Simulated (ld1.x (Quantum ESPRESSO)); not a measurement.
## An all-electron radial function and its pseudo partner (Cm)

Columns: radius, all-electron u(r) and pseudo u(r) of the 7s shell (level -6.01 eV) of curium in the configuration [Xe] 4f14 5d10 5f7 6s2 6p6 6d1 7s1.75 7p0; LDA (PZ), scalar-relativistic, PAW scheme, ld1.x (Quantum ESPRESSO) 7.5.

```
r (bohr)  all-electron   pseudo
   0.120        0.0760  -0.1833
   0.240       -0.1284  -0.3529
   0.360        0.0553  -0.4964
   0.480        0.1829  -0.6040
   0.600        0.1194  -0.6697
   0.720       -0.0319  -0.6912
   0.840       -0.1731  -0.6702
   0.960       -0.2602  -0.6120
   1.080       -0.2867  -0.5241
   1.200       -0.2630  -0.4158
   1.320       -0.2037  -0.2962
   1.440       -0.1229  -0.1741
   1.560       -0.0317  -0.0560
   1.680        0.0619   0.0533
   1.800        0.1522   0.1513
   1.920        0.2360   0.2374
   2.040        0.3112   0.3123
   2.160        0.3768   0.3772
   2.280        0.4329   0.4329
   2.400        0.4794   0.4794
   2.520        0.5171   0.5171
   2.640        0.5466   0.5466
   2.760        0.5687   0.5687
   2.880        0.5842   0.5842
   3.000        0.5939   0.5939
   3.120        0.5984   0.5984
```

Question: How many radial nodes do the two functions have?

Answer: The all-electron 7s function has n − l − 1 = 6 (the table is too coarse to show those close to the nucleus); the pseudo-wave has 1, since 1 lower shell of the same l stays in the valence.

Question: At about which radius was the pseudo-wave matched?

Answer: 2.30 bohr. The columns agree to 0.0005 from 2.16 bohr on; several derivatives are matched, so the curves merge somewhat inside the radius.

Question: Is the pseudo-wave norm-conserving?

Answer: No, it belongs to a PAW set: the norm inside the radius is not constrained, and the difference is carried by the augmentation charge.

The run behind this took 1.8 s (wall time) on one thread (processor not recorded).
